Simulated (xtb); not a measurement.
strontium atom (Sr), singlet (GFN-xTB shapes and energies of metal compounds can be far from the true ones).

Here is a job for xtb.
```
$ xtb mol.xyz --gfn 2 --alpb benzene --json

# file mol.xyz
1

Sr     0.00000000     0.00000000     0.00000000
```

Problem. What does this run give for the total energy, dipole moment?

Solution. 
| Item | Result |
|---|---|
| total energy | -0.4793 Eh |
| dipole moment | 0.00 D |
